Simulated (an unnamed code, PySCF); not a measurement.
Molecule: H$_{4}$O$_{2}$, charge 1, multiplicity 2. It need not be the lowest isomer of its formula. SMILES: O.[OH2+]
Coordinates optimised at B3LYP-D3(BJ)/def2-TZVP (unnamed code):
```
O
H 1 0.9804
H 1 0.9806 2 106.29
O 1 2.1176 2 100.95 3 -96.74
H 4 0.9804 1 100.95 2 -50.59
H 4 0.9806 5 106.29 1 96.74
```
Charge +1, spin multiplicity 2.

Property: vertical ionisation energy (to the triplet state of charge +2; each state is the SCF solution reached for its spin; for the doublet the Hartree-Fock reference is unstable and T1 is 0.015), in eV. Valence correlation only, unless marked. Open shells are spin-unrestricted. No spin-orbit coupling. No relativistic terms.  The program attaches cautions to a run behind CCSD/def2-SVPD: other roots.

```
level                 program  vertical ionisation energy (eV)
--------------------  -------  -------------------------------
RI-HF/def2-TZVPPD     unnamed                            17.05
M06-2X/def2-TZVPD       PySCF                            19.87
CAM-B3LYP/def2-TZVPD  unnamed                            20.04
B2PLYP/def2-TZVPD     unnamed                            19.89
RI-MP2/aug-cc-pVTZ    unnamed                            19.77
CCSD/def2-SVPD        unnamed                            19.35
```

For comparison, minus the highest occupied orbital energy (PySCF): 15.34 eV at TPSS/def2-TZVPD, 16.18 eV at TPSSh/def2-TZVPD, 17.27 eV at PW6B95/def2-TZVPD.
